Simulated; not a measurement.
The numbers below are computed, except where a source is named.
Rg, configuration [Rn] 5f14 6d10 6f1 (a chosen configuration; the ground configuration is not known). Level of theory: non-relativistic Kohn-Sham, PW91, spin-unpolarised, spherical densities, point nucleus; relativity is left out, which matters for an element this heavy (a radial shooting solver on a logarithmic mesh with Libxc functionals).

Unscreened Slater integrals over Kohn-Sham orbitals (cm^-1).

\begin{tabular}{lr}
integral & value \\ \hline
F0(6f,6f) & 11596 \\
F2(6f,6f) & 6699.4 \\
F4(6f,6f) & 4555.9 \\
F6(6f,6f) & 3404.4 \\
F0(6f,6d) & 14258 \\
F2(6f,6d) & 332.66 \\
F4(6f,6d) & 32.364 \\
G1(6f,6d) & 16.552 \\
G3(6f,6d) & 9.3128 \\
G5(6f,6d) & 6.3351 \\
F0(6f,6p) & 14259 \\
F2(6f,6p) & 179.01 \\
G2(6f,6p) & 2.2643 \\
G4(6f,6p) & 1.4984 \\
F0(6f,6s) & 14259 \\
G3(6f,6s) & 1.0984 \\
F0(6d,6d) & 113640 \\
F2(6d,6d) & 59895 \\
F4(6d,6d) & 39937 \\
F0(6d,6p) & 128420 \\
F2(6d,6p) & 65267 \\
G1(6d,6p) & 78542 \\
G3(6d,6p) & 49135 \\
F0(6d,6s) & 131900 \\
G2(6d,6s) & 55891 \\
F0(6p,6p) & 151830 \\
F2(6p,6p) & 83323 \\
F0(6p,6s) & 158130 \\
G1(6p,6s) & 110000 \\
F0(6s,6s) & 165490 \\
\end{tabular}

Derived for the open shells (J is the average intra-shell exchange parameter used in DFT+U). 6f: F4/F2 = 0.680, F6/F2 = 0.508, J = (286 F2 + 195 F4 + 250 F6)/6435 = 568.1 cm^-1.

Cost: the run behind this needed 0.28 s on one thread (processor not recorded).
